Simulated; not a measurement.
A set of 12 reactions (hydrolysis), with CCSD(T)/CBS values in kJ/mol:

```json
{"reaction": "`[CH3][Zr]([NH2])([F])[F]` + H₂O → `[CH3][Zr]([OH])([F])[F]` + NH₃", "ΔE": "-68.5"}
{"reaction": "`[SiH3][O][In]([Cl])[O][SiH3]` + H₂O → `[OH][In]([Cl])[O][SiH3]` + `O[SiH3]`", "ΔE": "19.3"}
{"reaction": "`[F][Hf]([F])([F])[Br]` + H₂O → `[OH][Hf]([F])([F])[Br]` + H–F", "ΔE": "36.4"}
{"reaction": "`O[Si](O)(F)[SiH3]` + H₂O → `O[Si](O)(O)F` + SiH₄", "ΔE": "-125.3"}
{"reaction": "`CCCCCS` + H₂O → `CCCCCO` + H₂S", "ΔE": "41.3"}
{"reaction": "`[SeH][SnH3]` + H₂O → `[OH][SnH3]` + H₂Se", "ΔE": "67.5"}
{"reaction": "`N=C(O)CS` + H₂O → `N=C(O)CO` + H₂S", "ΔE": "45.8"}
{"reaction": "`C=C[SiH](O)[SiH](O)O` + H₂O → `C=C[SiH](O)O` + `O[SiH2]O`", "ΔE": "-131.1"}
{"reaction": "`C#CB[SiH2]C` + H₂O → `C[SiH2]BO` + `C#C`", "ΔE": "-75.0"}
{"reaction": "`C=C([SiH3])C=S` + H₂O → `OC=S` + `C=C[SiH3]`", "ΔE": "24.2"}
{"reaction": "`NC#CN` + H₂O → `NC#CO` + NH₃", "ΔE": "45.6"}
{"reaction": "`CO[Si]1(F)CO1` + H₂O → `O[Si]1(F)CO1` + CH₃OH", "ΔE": "1.1"}
```

Isolated molecules relaxed with PBE0-D4/def2-TZVP; ΔE leaves out vibrations. CCSD(T)/CBS is the MP2 limit (def2-TZVPP, def2-QZVPP) plus CCSD(T) − MP2 in def2-TZVPP, frozen cores. This one scheme is used for every species. Functionals use def2-TZVPP. B3LYP here is the variant with VWN-RPA as its local correlation; programs differ in this. Elements past krypton have def2 core potentials. For Br, Hf, In, Se, Sn, Zr outer-core shells are correlated without core-valence functions, which leaves a few kJ/mol of doubt a bond. Scalar relativity is left out up to krypton. One conformer a species, not always the lowest.

Task: Give the mean, mean absolute and largest difference (level minus CCSD(T)/CBS, kJ/mol) for: r2SCAN-D4, PBE0-D4, B3LYP-D4, ωB97X-V, B2PLYP, PBE, HF/def2-TZVPP, MP2/def2-TZVPP, CCSD/def2-TZVPP, CCSD(T)/def2-TZVPP, MP2/def2-QZVPP, HF/CBS(def2), MP2/CBS(def2), CCSD/CBS(def2). (Estimate.)

Result: Computed: 
```csv
level,mean,mean absolute,largest
r2SCAN-D4,-3.7,6.0,-18.7
PBE0-D4,0.9,5.9,14.7
B3LYP-D4,-2.7,4.6,-13.1
ωB97X-V,-5.5,6.6,-18.3
B2PLYP,-6.4,7.2,-15.3
PBE,-1.8,10.1,-24.1
HF/def2-TZVPP,-13.6,14.4,-33.6
MP2/def2-TZVPP,-1.6,3.3,-9.6
CCSD/def2-TZVPP,-5.4,5.4,-9.5
CCSD(T)/def2-TZVPP,-3.8,3.8,-6.9
MP2/def2-QZVPP,0.6,3.7,-7.9
HF/CBS(def2),-13.4,14.8,-35.2
MP2/CBS(def2),2.2,4.5,9.9
CCSD/CBS(def2),-1.6,1.8,-4.5
```

The largest T1 diagnostic in the set is 0.018, for `OC=S` (customary mark 0.02).

CCSD(T)/CBS is a level of theory with its own doubt, and the functionals carry their triple-zeta basis error, so these figures describe this set and don't rank the functionals.

Wall-clock times of runs on species here (2 to 18 atoms): PBE0-D4/def2-TZVPP single point (35 runs), 0.15 to 18 s each on 2 to 4 threads, plus one NVIDIA H100 GPU for 3 of the runs; wB97X-V/def2-TZVPP single point (35 runs), 0.4 to 36 s each on 2 to 4 threads, plus one NVIDIA H100 GPU for 3 of the runs; MP2/def2-QZVPP single point (25 runs), 3.1 to 34 s each on 2 to 4 threads, plus one NVIDIA H100 GPU for 5 of the runs; PBE0-D4/def2-TZVP vibrational analysis (26 runs), 0.8 s to 4.5 min each on 2 to 4 threads, plus one NVIDIA H100 GPU for one of the runs. They ran on various AMD EPYC, Arm Neoverse and Intel Xeon processors (where recorded). Some hosts and some GPUs were shared, and the program was a development build.
